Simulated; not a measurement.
Results of a calculation; reference values are marked as such.
Problem. The curium ion Cm5+ is in [Rn] 5f5. Code: a radial shooting solver on a logarithmic mesh with Libxc functionals. Model: scalar-relativistic Kohn-Sham, PBE, spin-polarised, spherical densities, finite nucleus; Fermi nuclear charge, rms radius of each element as measured or else 0.836 A^(1/3) + 0.57 fm. Open shells are filled with parallel spins first. One electron is removed from 6s, 6p, 5f, 5d in turn, with full relaxation. Which removal costs least, and what does each cost?

Solution. 5f 73.108 eV; 6p 83.020 eV; 6s 116.32 eV; 5d 188.19 eV. The 5f electron leaves first.

Time and hardware: 5 timed runs behind this needed 0.33 to 0.34 s of wall time each (median 0.34 s), on one thread (processor not recorded).
